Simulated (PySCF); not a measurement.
H3Si, charge +1, singlet, geometry from GFN2-xTB (a state made from the parent by changing its charge); PySCF with B3LYP/6-31G.

Here is a job for PySCF.
```python
from pyscf import gto, scf, dft

mol = gto.M(
    atom='''
Si    0.00000000   -0.00000000   -0.00000000
H    -0.00225122    1.46487536   -0.01035909
H     1.26905148   -0.73079251   -0.03772063
H    -1.26680026   -0.73408285    0.04807972
''',
    basis='6-31g',
    charge=1,
    verbose=4,
)

mf = dft.RKS(mol)
mf.xc = 'b3lyp'
mf.grids.level = 0
mf.kernel()
```

It wrote (shortened):

```
PySCF version 2.14.0

[INPUT] verbose = 4
[INPUT] num. atoms = 4
[INPUT] num. electrons = 16
[INPUT] charge = 1
[INPUT] spin (= nelec alpha-beta = 2S) = 0
[INPUT] symmetry False subgroup None
[INPUT] Mole.unit = angstrom
[INPUT] Symbol           X                Y                Z      unit          X                Y                Z       unit  Magmom
[INPUT]  1 Si     0.000000000000   0.000000000000   0.000000000000 AA    0.000000000000   0.000000000000   0.000000000000 Bohr   0.0
[INPUT]  2 H     -0.002251220000   1.464875360000  -0.010359090000 AA   -0.004254189246   2.768213237024  -0.019575843000 Bohr   0.0
[INPUT]  3 H      1.269051480000  -0.730792510000  -0.037720630000 AA    2.398159735174  -1.380997697783  -0.071281659946 Bohr   0.0
[INPUT]  4 H     -1.266800260000  -0.734082850000   0.048079720000 AA   -2.393905545928  -1.387215539240   0.090857502946 Bohr   0.0

nuclear repulsion = 15.7975206473707
number of shells = 13
number of NR pGTOs = 58
number of NR cGTOs = 19
basis = 6-31g
ecp = {}

******** <class 'pyscf.dft.rks.RKS'> ********
method = RKS
initial guess = minao
damping factor = 0
level_shift factor = 0
DIIS = <class 'pyscf.scf.diis.CDIIS'>
diis_start_cycle = 1
diis_space = 8
diis_damp = 0
SCF conv_tol = 1e-09
SCF conv_tol_grad = None
SCF max_cycles = 50
direct_scf = True
direct_scf_tol = 1e-13
XC library pyscf.dft.libxc version 7.1.2
    S. Lehtola, C. Steigemann, M. J. T. Oliveira, and M. A. L. Marques,  SoftwareX 7, 1–5 (2018)
XC functionals = b3lyp
    P. J. Stephens, F. J. Devlin, C. F. Chabalowski, and M. J. Frisch,  J. Phys. Chem. 98, 11623 (1994)
radial grids:
    Treutler-Ahlrichs [JCP 102, 346 (1995); DOI:10.1063/1.469408] (M4) radial grids

becke partition: Becke, JCP 88, 2547 (1988); DOI:10.1063/1.454033
pruning grids: <function nwchem_prune>
grids dens level: 0
symmetrized grids: False
atomic radii adjust function: <function treutler_atomic_radii_adjust>
small_rho_cutoff = 0
Set gradient conv threshold to 3.16228e-05
Initial guess from minao.
tot grids = 3488
init E= -291.055058007755
  HOMO = -0.377494571941662  LUMO = -0.144458372759778  gap/eV = 6.34124
cycle= 1 E= -290.90167509049  delta_E= 0.153  |g|= 0.21  |ddm|= 1.53
  HOMO = -0.67881545395217  LUMO = -0.435786276590071  gap/eV = 6.61316
cycle= 2 E= -290.918703917586  delta_E= -0.017  |g|= 0.11  |ddm|= 0.63
  HOMO = -0.652018591139986  LUMO = -0.394448201237419  gap/eV = 7.00885
cycle= 3 E= -290.923944337829  delta_E= -0.00524  |g|= 0.0034  |ddm|= 0.203
  HOMO = -0.648929282781264  LUMO = -0.392619618215081  gap/eV = 6.97454
cycle= 4 E= -290.923948645421  delta_E= -4.31e-06  |g|= 0.000114  |ddm|= 0.00453
  HOMO = -0.648956411833505  LUMO = -0.392600363315448  gap/eV = 6.97580
cycle= 5 E= -290.92394865144  delta_E= -6.02e-09  |g|= 2.37e-05  |ddm|= 0.000348
  HOMO = -0.648956053307606  LUMO = -0.392605227726031  gap/eV = 6.97566
cycle= 6 E= -290.92394865168  delta_E= -2.4e-10  |g|= 1.49e-07  |ddm|= 3.74e-05
  HOMO = -0.648956012661561  LUMO = -0.392605257721406  gap/eV = 6.97566
Extra cycle  E= -290.92394865168  delta_E= -4.55e-13  |g|= 1.81e-08  |ddm|= 5.33e-07
converged SCF energy = -290.92394865168
```
